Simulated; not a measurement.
```yaml
crystal:
  periodic: [false, false, false]
  atoms:
    - {symbol: C, position_ang: [0.783264, 0.842763, 0.855770]}
    - {symbol: O, position_ang: [0.314312, 0.020218, -0.234356]}
    - {symbol: C, position_ang: [0.386428, -1.379766, 0.111594]}
    - {symbol: B, position_ang: [-1.038079, 0.510406, -0.976381]}
    - {symbol: Cl, position_ang: [-0.733811, 2.229593, -1.466658]}
    - {symbol: Cl, position_ang: [-2.364340, 0.333687, 0.266339]}
    - {symbol: Cl, position_ang: [-1.239288, -0.586370, -2.406432]}
    - {symbol: H, position_ang: [1.801592, 0.529667, 1.079619]}
    - {symbol: H, position_ang: [0.760513, 1.870999, 0.512224]}
    - {symbol: H, position_ang: [0.127822, 0.707350, 1.716943]}
    - {symbol: H, position_ang: [0.084451, -1.941131, -0.765594]}
    - {symbol: H, position_ang: [-0.283754, -1.578832, 0.948747]}
    - {symbol: H, position_ang: [1.421392, -1.593284, 0.373085]}
basis:
  gaussian: {orbitals: pcseg-2}
magnetization: {spin_polarized: true, initial_magnetization: 2}
hamiltonian: {xc: {name: CCSD(T)}, dispersion: d3bj}
output: {forces: true}
```

```sh
$ dft run in.yaml --threads 4 --pin off --events-out ev --progress --plain --max-ram 11315MiB
```

Shortened log:

```
Error: YAML parse error: error: line 20 column 19: hamiltonian.xc: no functional is named "CCSD(T)"; the names, which are not case-sensitive, are SVWN5, SPW92, PBE, PBE0, PBEsol, revPBE, revPBE0, RPBE, rPW86-PBE, HSE06, wPBEh, LC-wPBE, HISS, HF, BLYP, B3LYP, B3LYP5, BHLYP, CAM-B3LYP, r2SCAN, r2SCANh, r2SCAN0, r2SCAN50, B97, wB97, wB97X, wB97X-V, B97M-V, wB97M-V, B2PLYP, B2GP-PLYP, PBE0-DH, PBE-QIDH
18 |   gaussian: {orbitals: pcseg-2}
19 | magnetization: {spin_polarized: true, initial_magnetization: 2}
20 | hamiltonian: {xc: {name: CCSD(T)}, dispersion: d3bj}
21 | output: {forces: true}
```

Task: Something in this input is off. What?

Result: The method's name isn't one that the program takes here. The input was rejected before any iteration.

HSE06 is defined as in plane-wave codes.
